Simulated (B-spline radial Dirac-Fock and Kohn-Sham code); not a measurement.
Energy-loss ionisation edge M2 (3p1/2) of Bh

System: neutral bohrium in the configuration [Rn] 5f14 6d5 7s2 (predicted ground configuration). Method: the first Born approximation with generalised oscillator strengths from a Dirac-Hartree-Slater potential (longitudinal and transverse terms; continuum final states only, so no white lines or fine structure). Computed with a radial atomic solver. The edge is taken at 8538.0 eV (orbital energy of the model).

Partial cross sections σ(β, Δ) in barn, integrated over a window Δ above the edge and up to the collection semi-angle β, for parallel illumination:

```
E₀ (kV)  β (mrad)  Δ = 25 eV  Δ = 50 eV  Δ = 100 eV  Δ = 200 eV  Δ = 300 eV
     60         5    0.00107    0.00236     0.00497      0.0101      0.0149
     60        20     0.0166     0.0368      0.0776       0.157       0.233
     60        50     0.0906      0.203       0.431       0.876        1.30
     80         5    0.00151    0.00330     0.00688      0.0138      0.0205
     80        50      0.116      0.258       0.545        1.10        1.64
     80       100      0.292      0.668        1.44        2.97        4.44
    100         5    0.00197    0.00426     0.00884      0.0177      0.0262
    100        20          ?          ?           ?           ?           ?
    120         5    0.00244    0.00526      0.0109      0.0217      0.0321
    120       100      0.321      0.736        1.59        3.29        4.93
    200         5    0.00451    0.00959      0.0196      0.0391      0.0577
    200        10     0.0176     0.0374      0.0767       0.153       0.226
    300         5    0.00767     0.0162      0.0331      0.0657      0.0970
    300        20     0.0908      0.194       0.400       0.802        1.19
```

Problem. Give the row for 100 kV and 20 mrad.

Solution. 0.0295 b for 25 eV, 0.0641 b for 50 eV, 0.133 b for 100 eV, 0.268 b for 200 eV, 0.396 b for 300 eV.
